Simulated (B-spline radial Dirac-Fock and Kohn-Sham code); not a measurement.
# X-ray scattering factor of Ds⁶⁶⁺

System: Ds⁶⁶⁺ in the configuration [Kr] 4d8 (predicted ground configuration).

These are calculated numbers from a radial atomic solver; the model is relativistic Hartree-Fock (Dirac-Fock) wave functions, averaged over the configuration. f₀ is the Fourier transform of the spherical electron density, S the Waller-Hartree incoherent function, and s = sin θ/λ. The electron scattering factor follows from the Mott-Bethe formula f_e = 0.023934 Å⁻¹·(Z − f₀)/s².

| s (Å⁻¹) | f₀ | S | f_e (Å) |
| --- | --- | --- | --- |
| 0 | 44.000 | 0.000 | – |
| 0.05 | 43.975 | 0.021 | 632.093 |
| 0.1 | 43.902 | 0.084 | 158.199 |
| 0.15 | 43.780 | 0.188 | 70.441 |
| 0.2 | 43.609 | 0.333 | 39.725 |
| 0.25 | 43.392 | 0.517 | 25.507 |
| 0.3 | 43.129 | 0.738 | 17.783 |
| 0.35 | 42.821 | 0.995 | 13.125 |
| 0.4 | 42.470 | 1.286 | 10.102 |
| 0.45 | 42.078 | 1.608 | 8.028 |
| 0.5 | 41.647 | 1.958 | 6.544 |
| 0.6 | 40.675 | 2.735 | 4.609 |
| 0.7 | 39.575 | 3.594 | 3.440 |
| 0.8 | 38.367 | 4.514 | 2.679 |
| 0.9 | 37.073 | 5.474 | 2.155 |
| 1 | 35.714 | 6.456 | 1.778 |
| 1.1 | 34.314 | 7.444 | 1.497 |
| 1.2 | 32.892 | 8.426 | 1.282 |
| 1.4 | 30.063 | 10.339 | 0.976 |
| 1.6 | 27.361 | 12.157 | 0.773 |
| 1.8 | 24.881 | 13.873 | 0.629 |
| 2 | 22.681 | 15.495 | 0.522 |
| 2.5 | 18.460 | 19.186 | 0.351 |
| 3 | 15.707 | 22.338 | 0.251 |
| 3.5 | 13.761 | 24.907 | 0.188 |
| 4 | 12.139 | 26.972 | 0.146 |
| 5 | 9.289 | 30.153 | 0.096 |
| 6 | 7.145 | 32.623 | 0.068 |

f₀ starts at the number of electrons, 44, and has fallen to half at s ≈ 2.08 Å⁻¹. The sum of ⟨r²⟩ over the electrons is 1.335 bohr². For an ion f_e diverges as s goes to zero, because of the net charge.
